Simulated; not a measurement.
The structure below was handed to an optimiser as a first guess. [ZrOF]+, start shape: bent 150.

```xyz
3

Zr     0.0488     0.0000    -0.3890
O      2.1533     0.0000     0.1749
F     -2.2022     0.0000     0.2141
```
Charge +1, spin multiplicity 1.

Task: Describe the outcome of relaxing it with PBE-D3(BJ)/def2-TZVP with def2 ECPs, restricted.

Result: After 9 energy evaluations the energy has fallen by 474.1 kJ/mol and the intended bonds are there, in a shape that is bent, 105°. The end point (Cs): minimum.

Final geometry:
Bond lengths (Å): Zr1–O2 1.710, Zr1–F3 1.869; angles (°): O2–Zr1–F3 104.6.

Bonds are judged by distance (1.2 times the sum of covalent radii, 1.32 for bridging hydrogen, 1.5 where pieces are held stiffly; atoms across a flat four-ring of two O, N, S or halogen bridges, and doubly bridged s-block atoms, are not joined).
